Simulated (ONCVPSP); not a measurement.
# Scattering properties, ONCV potential for potassium (K)

potassium (K), optimised norm-conserving Vanderbilt (ONCV), made with ONCVPSP 4.0.1 (LDA (Perdew-Zunger), scalar-relativistic). Core [Ar], reference 4s0.5 (charge +0.5). Waves: 4s: rc 3.50 bohr, ncon 4, nbas 9, qcut 1.7 1/bohr, 1 projector; p scattering state at 0.13 Ha: rc 3.70 bohr, ncon 4, nbas 8, qcut 2 1/bohr, 1 projector; d scattering state at 0.16 Ha: rc 3.35 bohr, ncon 4, nbas 8, qcut 2.5 1/bohr, 1 projector. Local part: polynomial inside 2.50 bohr (lpopt 5, dvloc0 -1 Ha). Core correction: Teter function, fcfact 2.5, rcfact 1.55.

In the p channel the program set the typed energies aside and used 0.050 Ha. In the d channel the program set the typed energies aside and used -0.061 Ha.

The phase is arctan(r·R′/R) of the radial function R(r), unwrapped; energies in Ha, scanned from -2 to 5 Ha. A pole is an energy at which the radial function vanishes at the test radius. The pseudo phase is shifted by a multiple of π to meet the all-electron one at the reference energy, and phase errors are pseudo minus all-electron; the curves can meet again beyond the range given. Levels narrower than the energy grid can be missing from the lists of poles.

| channel | radius (bohr) | reference energy (Ha) | poles, all-electron | poles, pseudo | unbroken range about the reference energy with phases within 0.05 rad | phase error 1 Ha above the reference energy (rad) |
| --- | --- | --- | --- | --- | --- | --- |
| s | 3.56 | -0.16 | -1.39, 0.48, 2.77 | 0.46, 2.06, 4.69 | -0.5 to 0.8 | -0.073 |
| p | 3.76 | 0.05 | -0.78, 0.64, 2.67 | 0.26, 0.82, 2.82 | -0.1 to 0.2 | -3.029 |
| d | 3.39 | -0.06 | 0.13, 1.46, 3.80 | 0.15, 1.83, 4.17 | below 0.2 | +0.882 |

Note: ghosts flagged at negative energy: s at -15.9 eV (a further GHOST(-) flag falls on a real empty level of the atom); GHOST(+) flagged for p at 7.2 eV. A true bound ghost makes a file unfit for plane-wave use.

Phases in the d channel:

```csv
E (Ha),all-electron,pseudo
-1.98,1.395,1.392
-1.80,1.384,1.381
-1.62,1.372,1.369
-1.44,1.357,1.353
-1.26,1.338,1.335
-1.08,1.313,1.310
-0.90,1.280,1.277
-0.72,1.230,1.228
-0.54,1.147,1.148
-0.36,0.968,0.974
-0.18,0.301,0.315
0.00,-1.202,-1.197
0.18,-1.661,-1.612
0.36,-2.015,-1.813
0.54,-3.036,-2.040
0.72,-4.159,-2.488
0.90,-4.455,-3.412
1.08,-4.578,-4.077
1.26,-4.652,-4.349
1.44,-4.708,-4.489
1.62,-4.759,-4.587
1.80,-4.817,-4.688
1.98,-4.899,-4.922
2.16,-5.064,-7.154
2.34,-5.663,-7.600
2.52,-7.134,-7.689
2.70,-7.540,-7.732
2.88,-7.669,-7.761
3.06,-7.734,-7.781
3.24,-7.775,-7.798
3.42,-7.805,-7.811
3.60,-7.830,-7.823
3.78,-7.852,-7.834
3.96,-7.873,-7.843
4.14,-7.896,-7.852
4.32,-7.921,-7.861
4.50,-7.954,-7.870
4.68,-8.003,-7.878
4.86,-8.089,-7.887
```

The ONCVPSP run behind this took 2.5 s on one thread (processor not recorded).
